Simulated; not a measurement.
# Molecular dynamics of H₉NOSi₂

Input file:

```yaml
crystal:
  periodic: [false, false, false]
  atoms:
    - { symbol: Si, position_ang: [-0.576309, 0.631408, 0.15443] }
    - { symbol: Si, position_ang: [0.341059, -2.119827, 0.223838] }
    - { symbol: H, position_ang: [-1.911969, 0.270519, -0.362143] }
    - { symbol: H, position_ang: [-0.37832, 0.264215, 1.578945] }
    - { symbol: "N", position_ang: [-0.17574, 2.320963, 0.242684] }
    - { symbol: H, position_ang: [0.577994, -0.569983, -1.182565] }
    - { symbol: O, position_ang: [0.41074, 0.454473, -1.46709] }
    - { symbol: H, position_ang: [1.377139, -2.15271, 1.310631] }
    - { symbol: H, position_ang: [-0.94288, -2.465516, 0.922689] }
    - { symbol: H, position_ang: [0.638727, -3.321079, -0.631688] }
    - { symbol: H, position_ang: [-0.336822, 2.96053, -0.526546] }
    - { symbol: H, position_ang: [-0.283602, 2.788577, 1.134172] }
    - { symbol: H, position_ang: [1.259985, 0.938429, -1.397254] }
magnetization:
  spin_polarized: true
basis:
  gaussian: { orbitals: "6-31G*" }
hamiltonian:
  xc: b3lyp
  dispersion: d4
md:
  timestep: 0.5
  n_steps: 200
  ensemble: nve
  temperature: 100.0
  initial_velocities: maxwell_boltzmann
  seed: 5489
```

Launched with:

```bash
$ dft run input.yaml --threads 2 --pin off --max-ram 3072MiB --backend cpu --events-out ev --progress --plain --runs-dir out
```

It starts at the highest image of a converged band. Of that band: Beside the main top the profile has a ripple of under 15 meV (maxima at images 2, 5), which may be a very shallow well or noise. A structure lower than the last end lies on the path between it and the top, so the climb from that side starts below the end, which may itself be a saddle point or a shallow side well. Neighbouring images differ by up to 2.6 eV, so the band resolves the path poorly. A vibrational analysis at the climbing image gives one clearly imaginary mode, 579i cm⁻¹: a first-order saddle point.

Output, in part (step lines, the closing report, with atoms numbered from 0):

```
md step     0: t =     0.00 fs  T =   100.0 K  F+E_penalty+E_count = -19437.96219190 eV  E_kin = 0.142186 eV  conserved = -19437.82000590 eV  (29 SCF iters)
md step     1: t =     0.50 fs  T =    98.0 K  F+E_penalty+E_count = -19437.95930312 eV  E_kin = 0.139336 eV  conserved = -19437.81996726 eV  (27 SCF iters)
md step     2: t =     1.00 fs  T =    92.7 K  F+E_penalty+E_count = -19437.95160582 eV  E_kin = 0.131742 eV  conserved = -19437.81986415 eV  (27 SCF iters)
md step     3: t =     1.50 fs  T =    85.1 K  F+E_penalty+E_count = -19437.94071955 eV  E_kin = 0.120992 eV  conserved = -19437.81972758 eV  (27 SCF iters)
md step     4: t =     2.00 fs  T =    76.8 K  F+E_penalty+E_count = -19437.92878498 eV  E_kin = 0.109186 eV  conserved = -19437.81959897 eV  (26 SCF iters)
md step     5: t =     2.50 fs  T =    69.1 K  F+E_penalty+E_count = -19437.91782787 eV  E_kin = 0.098317 eV  conserved = -19437.81951096 eV  (26 SCF iters)
md step     6: t =     3.00 fs  T =    63.1 K  F+E_penalty+E_count = -19437.90924033 eV  E_kin = 0.089762 eV  conserved = -19437.81947794 eV  (25 SCF iters)
md step     7: t =     3.50 fs  T =    59.1 K  F+E_penalty+E_count = -19437.90356071 eV  E_kin = 0.084069 eV  conserved = -19437.81949129 eV  (26 SCF iters)
[... lines left out ...]
Total energy: -19439.13178981 eV, -714.3749169587 hartree
Atom 0 at    -1.079646     0.324127     0.694000 Å, force     1.346494    -0.257636    -0.750496 eV/Å
Atom 1 at     0.341070    -1.597103     0.337245 Å, force    -1.240124    -0.560040     0.270680 eV/Å
Atom 2 at    -2.444797     0.454562     0.010024 Å, force     0.680111     0.034232     0.252202 eV/Å
Atom 3 at    -1.252268     0.372133     2.164151 Å, force    -0.159168     0.031763     0.139297 eV/Å
Atom 4 at     0.238653     1.476024     0.292410 Å, force    -0.638823     0.267551    -0.087899 eV/Å
Atom 5 at     1.145339     0.122600    -3.164297 Å, force     0.003202    -0.088039    -0.065642 eV/Å
Atom 6 at     0.837527     0.773714    -2.520081 Å, force     0.080741     0.053549     0.358068 eV/Å
Atom 7 at     1.426555    -1.355252     1.316774 Å, force     0.123921    -0.014416     0.072173 eV/Å
Atom 8 at    -0.394499    -2.864613     0.728403 Å, force     0.296398     0.184620     0.027094 eV/Å
Atom 9 at     0.980888    -1.982035    -0.962854 Å, force    -0.117846     0.457143    -0.020994 eV/Å
Atom 10 at     0.187723     1.849513    -0.656992 Å, force     0.035429     0.067187     0.239967 eV/Å
Atom 11 at     0.501778     2.214976     0.949658 Å, force    -0.339597    -0.206177    -0.234107 eV/Å
Atom 12 at     1.340961     0.572527    -1.709824 Å, force    -0.070737     0.030264    -0.200345 eV/Å
Dipole moment:     0.123131     0.168410    -0.050399 e Å
```

The steps, from the saved trajectory:

| time (fs) | T (K) | potential energy less start (eV) | conserved less start (meV/atom) |
| --- | --- | --- | --- |
| 0 | 100 | 0.000 | 0.00 |
| 3 | 63 | 0.053 | 0.04 |
| 6 | 60 | 0.057 | 0.03 |
| 9 | 64 | 0.052 | 0.01 |
| 12 | 44 | 0.080 | 0.05 |
| 15 | 79 | 0.030 | 0.01 |
| 18 | 79 | 0.030 | 0.03 |
| 21 | 98 | 0.003 | 0.03 |
| 24 | 116 | -0.022 | 0.02 |
| 27 | 120 | -0.028 | 0.04 |
| 30 | 174 | -0.105 | 0.02 |
| 33 | 201 | -0.143 | 0.03 |
| 36 | 255 | -0.220 | 0.03 |
| 39 | 330 | -0.327 | 0.02 |
| 42 | 387 | -0.407 | 0.04 |
| 45 | 478 | -0.537 | 0.01 |
| 48 | 551 | -0.640 | 0.03 |
| 51 | 634 | -0.759 | 0.03 |
| 54 | 723 | -0.885 | 0.01 |
| 57 | 774 | -0.958 | 0.03 |
| 60 | 846 | -1.061 | 0.01 |
| 63 | 887 | -1.119 | 0.02 |
| 66 | 909 | -1.150 | 0.03 |
| 69 | 938 | -1.192 | 0.01 |
| 72 | 922 | -1.168 | 0.03 |
| 75 | 921 | -1.167 | 0.02 |
| 78 | 912 | -1.154 | 0.02 |
| 81 | 913 | -1.155 | 0.03 |
| 84 | 936 | -1.188 | 0.01 |
| 87 | 927 | -1.176 | 0.03 |
| 90 | 943 | -1.198 | 0.01 |
| 93 | 933 | -1.184 | 0.02 |
| 96 | 922 | -1.169 | 0.02 |
| 99 | 928 | -1.177 | 0.01 |

The run went to its last step. The conserved energy stayed within 0.05 meV per atom of its start (net change 0.0064 meV per atom), so the integration is sound. The kinetic energy rose, since the run started high on the potential surface and went downhill. It ends in pieces (H2O + H7NSi2), so much of that is their flight and rotation, not heat. A run of 0.1 ps of so small a system gives no equilibrium averages. The orbitals were unrestricted but ended closed-shell.

Between its relaxed ends the band would form Si1–O7, Si2–H6 and break Si1–Si2, H6–O7. These pairs go: Si1–O7 1.91 → 3.77 Å, Si2–H6 2.11 → 3.98 Å, Si1–Si2 2.90 → 2.42 Å, H6–O7 1.08 → 0.97 Å. In the last frame they stand as before the step (other bonds may differ from the relaxed reactants and products). It ends as H2O + H7NSi2. Pairs count as bonded within 1.25 times the sum of covalent radii (0.12 Å more for H–H).

Last frame:

```xyz
13
Properties=species:S:1:pos:R:3
Si -1.080 0.324 0.694
Si 0.341 -1.597 0.337
H -2.445 0.455 0.010
H -1.252 0.372 2.164
N 0.239 1.476 0.292
H 1.145 0.123 -3.164
O 0.838 0.774 -2.520
H 1.427 -1.355 1.317
H -0.395 -2.865 0.728
H 0.981 -1.982 -0.963
H 0.188 1.849 -0.657
H 0.502 2.215 0.950
H 1.341 0.573 -1.710
```

Time of the run: 13 min on 2 threads of Arm Neoverse V1, with other jobs on the host, peak memory 0.25 GiB.
